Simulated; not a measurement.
Total energies of B(OEt)3 (C6H15BO3) from the program at PBE-D4/def2-TZVP, gas phase (1 Eh = 27.2114 eV = 2625.5 kJ/mol). The reference geometry is relaxed at PBE-D4/def2-SVP.

| atom | x (Å) | y (Å) | z (Å) |
| --- | --- | --- | --- |
| B1 | 0.407 | -0.586 | 0.248 |
| O2 | -0.752 | 0.169 | 0.195 |
| C3 | -0.882 | 1.556 | 0.465 |
| C4 | -0.453 | 1.916 | 1.882 |
| H5 | -0.318 | 2.164 | -0.280 |
| H6 | -1.955 | 1.804 | 0.319 |
| H7 | -0.616 | 2.996 | 2.079 |
| H8 | -1.037 | 1.336 | 2.625 |
| H9 | 0.621 | 1.695 | 2.046 |
| O10 | 1.706 | -0.142 | 0.141 |
| C11 | 2.145 | 1.045 | -0.498 |
| C12 | 1.766 | 1.092 | -1.974 |
| H13 | 1.768 | 1.953 | 0.029 |
| H14 | 3.251 | 1.066 | -0.393 |
| H15 | 2.172 | 2.006 | -2.454 |
| H16 | 2.171 | 0.209 | -2.508 |
| H17 | 0.664 | 1.094 | -2.109 |
| O18 | 0.279 | -1.941 | 0.430 |
| C19 | -0.991 | -2.538 | 0.674 |
| C20 | -1.741 | -2.826 | -0.620 |
| H21 | -0.794 | -3.483 | 1.226 |
| H22 | -1.607 | -1.883 | 1.331 |
| H23 | -2.690 | -3.362 | -0.410 |
| H24 | -1.986 | -1.882 | -1.146 |
| H25 | -1.128 | -3.458 | -1.297 |

```csv
state,geometry,energy (Eh)
charge 0 singlet,reference,-487.91326
charge 1 doublet,reference,-487.58250
charge 1 doublet,relaxed at PBE-D4/def2-SVP,-487.59057
free B atom (doublet),–,-24.61008
free O atom (triplet),–,-75.00967
free C atom (triplet),–,-37.79597
free H atom (doublet),–,-0.49962
```

Question: Work out the vertical ionisation energy to the doublet.

Answer: E(charge 1 doublet) − E(charge 0 singlet) = -487.58250 − (-487.91326) = 0.33076 Eh = 9.00 eV. For comparison, −ε of the highest occupied level is 6.31 eV at this level, 2.69 eV less.

Question: How much does the charge 1 doublet relax, and what is the adiabatic ionisation energy?

Answer: Relaxation: -487.58250 − (-487.59057) = 0.00807 Eh = 0.22 eV. Adiabatic ionisation energy: 0.32269 Eh = 8.78 eV, without zero-point energy. 

Question: What is the binding energy per atom against free atoms?

Answer: Atoms: 1 × (-24.61008) + 3 × (-75.00967) + 6 × (-37.79597) + 15 × (-0.49962) = -483.90921 Eh. Binding: -483.90921 − (-487.91326) = 4.00405 Eh = 108.96 eV, or 4.36 eV for each of 25 atoms (no zero-point energy, no counterpoise term).

Cost: 3 timed runs behind this (PBE-D4/def2-TZVP single point; inputs of 25 atoms) took 8.5 to 23 s of wall time each, on one NVIDIA H100 GPU, with 2 threads of AMD EPYC 7R13. Launch command: `dft run in.yaml --threads 2 --pin off --events-out ev --progress --plain --max-ram 32768MiB --backend cuda --devices 0, --max-vram 18GiB`. The hosts and some GPUs were shared, so the times are rough. The program was a development build.
